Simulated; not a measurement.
Polarisabilities and homonuclear dispersion coefficients (atomic units). All-electron calculation, scalar-relativistic Kohn-Sham, LDA (Slater exchange, Perdew-Wang correlation), spin-polarised, spherical densities, finite nucleus; open shells are filled with parallel spins first (spin-orbit coupling, left out, can overturn this in heavy ions); Fermi nuclear charge, rms radius of each element as measured or else 0.836 A^(1/3) + 0.57 fm. Program: a radial shooting solver on a logarithmic mesh with Libxc functionals. Response by self-consistent Sternheimer equations with the Hartree and adiabatic LDA kernel, the relativistic mass of each level held fixed and spin-orbit coupling left out. For heavy and open-shell atoms this level of theory can miss by tens of per cent. "Uncoupled" leaves out the induced potential. Quadrupole and octupole values are given only where no p, d or f shell is open.

Lr: configuration [Rn] 5f14 7s2 7p1; alpha1 (bohr^3) 169.4; alpha1, uncoupled 160.1; C6 2520; recommended alpha1 320 +/- 20
Lr+: configuration [Rn] 5f14 7s2; alpha1 (bohr^3) 45.87; alpha1, uncoupled 79.48; alpha2 (bohr^5) 640.3; alpha3 (bohr^7) 6281; C6 466.9; C8 26790
Lr2+: configuration [Rn] 5f14 7s1; alpha1 (bohr^3) 23.03; alpha1, uncoupled 36.70; alpha2 (bohr^5) 311.5; alpha3 (bohr^7) 1569; C6 163.5; C8 6429
Lr3+: configuration [Rn] 5f14; alpha1 (bohr^3) 5.957; alpha1, uncoupled 13.12; alpha2 (bohr^5) 11.47; alpha3 (bohr^7) 86.90; C6 40.83; C8 441.9
Lr4+: configuration [Rn] 5f13; alpha1 (bohr^3) 4.723; alpha1, uncoupled 9.769; C6 30.61
Lr5+: configuration [Rn] 5f12; alpha1 (bohr^3) 3.912; alpha1, uncoupled 7.721; C6 23.82
Lr6+: configuration [Rn] 5f11; alpha1 (bohr^3) 3.329; alpha1, uncoupled 6.335; C6 19.02

Recommended values: Schwerdtfeger and Nagle, table of static dipole polarisabilities (2023 update), measured or computed.

Time and hardware: 7 timed runs behind this took 1.6 to 4.4 s of wall time each (median 1.6 s), on one thread (processor not recorded).
